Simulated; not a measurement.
Reactions of FH₂NSn (`[NH2][Sn][F]`).

Computed with an electronic-structure code on PBE0-D4/def2-TZVP structures; ΔE is electronic, products minus reactants. CCSD(T)/CBS adds triple-zeta CCSD(T) − MP2 to the extrapolated MP2 energy (def2 sets, frozen cores). This one scheme is used for every species, atoms too. DFT in def2-TZVPP. Open shells (•) are unrestricted, without spin–orbit coupling. Spin–orbit coupling would lower the free atoms: a little for F; strongly for Sn. def2 core potentials past Kr. Bonds to Br, Ge, Sn are less sure, by a few kJ/mol each and by 10 to 20 or more in all where they break to atoms, as the def2 sets lack core-valence functions. Scalar relativity is left out up to krypton. One conformer a species, not always the lowest.

```
                                                       reaction  CCSD(T)/CBS(def2) (kJ/mol)
                  `[NH2][Sn][F]` + `CC` → `C[CH2][Sn][F]` + NH₃                           ?
`[NH2][Sn][F]` + `[F][Ge][SH]` → `[F][Sn][F]` + `[NH2][Ge][SH]`                           ?
                   `[NH2][Sn][F]` + H₂S → `[NH2][Sn][SH]` + H–F                           5
                   `[NH2][Sn][F]` + H₂O → `[NH2][Sn][OH]` + H–F                           ?
                 `[NH2][Sn][F]` + CH₃SH → `C[S][Sn][NH2]` + H–F                          12
                  `[NH2][Sn][F]` + NH₃ → `[NH2][Sn][NH2]` + H–F                          76
                   `[NH2][Sn][F]` + HBr → `[NH2][Sn][Br]` + H–F                         -48
                     `[NH2][Sn][F]` + HBr → `[F][Sn][Br]` + NH₃                        -103
                     `[NH2][Sn][F]` + H₂S → `[F][Sn][SH]` + NH₃                         -54
                          `[NH2][Sn][F]` → F• + 2 H• + N• + Sn•                        1622
```

(1) Fill in the missing values. (An estimate is asked.)

Largest T1 diagnostic: 0.017, for `[F][Sn][F]`.

## Answers

(1) The calculation gave: `[NH2][Sn][F]` + `CC` → `C[CH2][Sn][F]` + NH₃: +87.3 kJ/mol; `[NH2][Sn][F]` + `[F][Ge][SH]` → `[F][Sn][F]` + `[NH2][Ge][SH]`: -23.9 kJ/mol; `[NH2][Sn][F]` + H₂O → `[NH2][Sn][OH]` + H–F: +45.5 kJ/mol.

Wall-clock times of runs on species here (2 to 9 atoms): PBE0-D4/def2-TZVPP single point (19 runs), 0.15 to 3.8 s each on 2 to 4 threads; CCSD(T)/def2-TZVPP single point (19 runs), 0.25 s to 1.9 min each on 2 to 4 threads, plus one NVIDIA H100 GPU for one of the runs; PBE0-D4/def2-TZVP relaxation (19 runs), 0.6 to 68 s each on 2 to 4 threads; PBE0-D4/def2-TZVP vibrational analysis (19 runs), 0.8 s to 1.8 min each on 2 to 4 threads. They ran on various AMD EPYC, Arm Neoverse and Intel Xeon processors (where recorded). Some hosts and some GPUs were shared, so the times are rough. The program was a development build.
